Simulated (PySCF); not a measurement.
## Radial density of Ds⁷⁹⁺ (darmstadtium, charge +79)

UHF, [Ar] 3d10 4s2 4p1, 2P determinant. All numbers are calculated (PySCF 2.14, scalar relativity by spin-free X2C-1e, in an uncontracted even-tempered set (17 s from 15 bohr⁻², ratio 2.5; 14 p from 20 bohr⁻², ratio 2.5; 7 d from 36 bohr⁻², ratio 2.5; 4 f from 91 bohr⁻², ratio 2.7; 4 g from 140 bohr⁻², ratio 2.7)).

```csv
r (bohr),4πr²ρ (e/bohr),4πr²(ρα − ρβ)
0.0139,142.7,1.0409
0.0234,201.3,1.4433
0.0393,205.5,0.2319
0.0661,162.4,1.3684
0.111,177.0,1.1130
0.187,47.76,3.8035
0.315,7.317,3.0575
0.529,0.05203,0.0171
```

Densities and radii are taken from the X2C orbitals without a picture-change correction, which distorts them close to the nucleus.

Spin-orbit coupling, absent here, splits the open shell strongly.

The PySCF run behind this took 33 s of wall time on one thread of Arm Neoverse N1. The host was shared with other jobs. Work shared with other runs, such as the integrals, isn't counted.
